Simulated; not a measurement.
Spin states of W(O)2F2, started from a rough parent molecule geometry. Each multiplicity (1, 3) was relaxed separately from this start (or a copy with other small noise):

```xyz
5

W      0.0753     0.0172     0.0004
O      1.3606    -0.4335    -1.0119
O      0.5426    -0.0175     1.6493
F     -0.6471     1.5482    -0.4127
F     -1.3314    -1.1144    -0.2250
```

Charge 0. Energies are electronic, without zero-point terms. Runs at multiplicity 5 are not shown (unconverged, doubtful or too high), so this orders the listed states alone. The multiplicity alone is fixed; the spatial state is the one that the search reached.

Q: What spin state does PBE0/def2-TZVP with def2 ECPs (unrestricted) prefer here?

A: Singlet < triplet. The singlet lies lowest; the triplet follows 84.2 kcal/mol above it.

```json
[
 {"state": "singlet", "ΔE (kcal/mol)": "0.0", "<S²>": "0.00", "point group": "C2v", "bonding": "same bonds, tetrahedral", "Hessian": "minimum"},
 {"state": "triplet", "ΔE (kcal/mol)": "84.2", "<S²>": "2.03", "point group": "C1", "bonding": "same bonds, four-coordinate with largest angles of 136° and 135°", "Hessian": "minimum"}
]
```

- singlet: distances W1–O2 1.693 Å, W1–O3 1.693 Å, W1–F4 1.850 Å, W1–F5 1.849 Å; angles at W1 107, 109, 109, 109, 109, 113°.
- triplet: distances W1–O2 1.826 Å, W1–O3 1.730 Å, W1–F4 1.869 Å, W1–F5 1.859 Å; angles at W1 91, 99, 99, 104, 135, 136°.

Spin–orbit coupling is left out, which matters for heavy atoms.
